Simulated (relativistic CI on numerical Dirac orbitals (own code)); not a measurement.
**Radial parameters of Rf72+**

Computed by Dirac-Coulomb-Breit CI, separate exchange-only KLI orbitals for each configuration, model QED, unscaled Slater integrals (own radial code, finite nucleus).

Slater integrals F^k, G^k are unscaled and averaged over j, outside the closed core [Ar] 3d10; ζ comes from projecting the Hamiltonian with its Breit term on Σ l·s of the shell.

- 4s2.4p2: F^2(4p,4p) = 396240, ζ(4p) = 3.3413e+06 cm⁻¹; <r>(4p) = 0.2502, <r^2>(4p) = 0.07141 (bohr units).
- 4s2.4p.4d: ζ(4p) = 3.344e+06, F^2(4p,4d) = 392850, G^1(4p,4d) = 477960, G^3(4p,4d) = 307320, ζ(4d) = 381140 cm⁻¹; <r>(4p) = 0.2502, <r^2>(4p) = 0.07144, <r>(4d) = 0.2495, <r^2>(4d) = 0.07145 (bohr units).
- 4s.4p3: F^2(4p,4p) = 396250, G^1(4s,4p) = 515380, ζ(4p) = 3.3394e+06 cm⁻¹; <r>(4s) = 0.2374, <r^2>(4s) = 0.06374, <r>(4p) = 0.2502, <r^2>(4p) = 0.0714 (bohr units).

Averages of the first 10 configurations, taken without configuration mixing, which lowers the lowest level and can move excited configurations by several eV; other configurations of the list can lie among them:

```csv
Configuration,Parity,States,Average energy above the lowest level (eV)
4s2.4p2,even,15,826.5
4s2.4p.4d,odd,60,1377.5
4s.4p3,odd,40,1430.6
4s2.4d2,even,45,1933.7
4s2.4p.4f,even,84,1732.0
4p4,even,15,2052.5
4s.4p2.4d,even,300,1973.8
4s2.4f2,even,91,2639.8
4s.4p2.4f,odd,420,2328.4
4p2.4d2,even,675,3128.9
```

Timing: the calculation behind this took 0.9 s (wall time) on one thread (processor not recorded).
